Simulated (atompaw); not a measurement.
# Scattering properties, PAW (atompaw) potential for Ni (Z = 28)

nickel (Ni), PAW, made with atompaw 4.2.0.5 (LDA (PW92), scalar-relativistic). Core [Ne], reference 3s2 3p6 3d8 4s0.5 4p0 (charge +1.5). Waves: 3s (bound): rc 1.00 bohr; 4s (bound): rc 1.45 bohr; 3p (bound): rc 1.35 bohr; 4p (bound, empty): rc 1.45 bohr; 3d (bound): rc 1.45 bohr; 3d channel at -0.6 Ry: rc 1.45 bohr; 4f channel at 0.05 Ry: rc 1.45 bohr; 4f channel at 1 Ry: rc 1.45 bohr. Local part: bessel scheme, radius 1.40 bohr. Core correction: smooth core density matched at 0.64 bohr. Augmentation charge: sinc compensation charge, radius 1.15 bohr; PAW radius 1.45 bohr; waves and projectors: custom polynom vanderbiltortho.

The phase is arctan(r·u′/u) with u = r·R(r), unwrapped; energies in Ry, scanned from -11 to 5 Ry. A pole is an energy at which the radial function vanishes at the test radius. The pseudo phase is shifted by a multiple of π to meet the all-electron one at the reference energy, and phase errors are pseudo minus all-electron; the curves can meet again beyond the range given. Levels narrower than the energy grid can be missing from the lists of poles.

| channel | radius (bohr) | reference energy (Ry) | poles, all-electron | poles, pseudo | unbroken range about the reference energy with phases within 0.05 rad | phase error 1 Ry above the reference energy (rad) |
| --- | --- | --- | --- | --- | --- | --- |
| s | 1.46 | -1.30 | -8.69 | -8.69 | the whole range | -0.000 |
| p | 1.46 | -0.84 | -5.62 | -5.61 | the whole range | +0.000 |
| d | 1.46 | -1.72 | -0.58 | -0.58 | below 4.6 | +0.000 |
| f | 1.46 | 0.05 | none | none | the whole range | +0.000 |

Phases in the p channel:

| E (Ry) | all-electron | pseudo |
| --- | --- | --- |
| -11.00 | 1.308 | 1.309 |
| -10.52 | 1.295 | 1.296 |
| -10.04 | 1.280 | 1.281 |
| -9.56 | 1.260 | 1.261 |
| -9.08 | 1.233 | 1.234 |
| -8.60 | 1.195 | 1.196 |
| -8.12 | 1.135 | 1.136 |
| -7.64 | 1.020 | 1.021 |
| -7.16 | 0.707 | 0.710 |
| -6.68 | -0.468 | -0.467 |
| -6.20 | -1.319 | -1.319 |
| -5.72 | -1.544 | -1.544 |
| -5.24 | -1.640 | -1.640 |
| -4.76 | -1.697 | -1.697 |
| -4.28 | -1.737 | -1.737 |
| -3.80 | -1.769 | -1.769 |
| -3.32 | -1.798 | -1.798 |
| -2.84 | -1.825 | -1.825 |
| -2.36 | -1.852 | -1.852 |
| -1.88 | -1.880 | -1.880 |
| -1.40 | -1.911 | -1.911 |
| -0.92 | -1.947 | -1.947 |
| -0.44 | -1.988 | -1.988 |
| 0.04 | -2.036 | -2.036 |
| 0.52 | -2.097 | -2.096 |
| 1.00 | -2.174 | -2.172 |
| 1.48 | -2.275 | -2.272 |
| 1.96 | -2.411 | -2.404 |
| 2.44 | -2.599 | -2.585 |
| 2.92 | -2.851 | -2.828 |
| 3.40 | -3.163 | -3.127 |
| 3.88 | -3.488 | -3.443 |
| 4.36 | -3.767 | -3.721 |
| 4.84 | -3.979 | -3.937 |

Time and hardware: the atompaw run behind this took 5.3 s of wall time on one thread (processor not recorded).
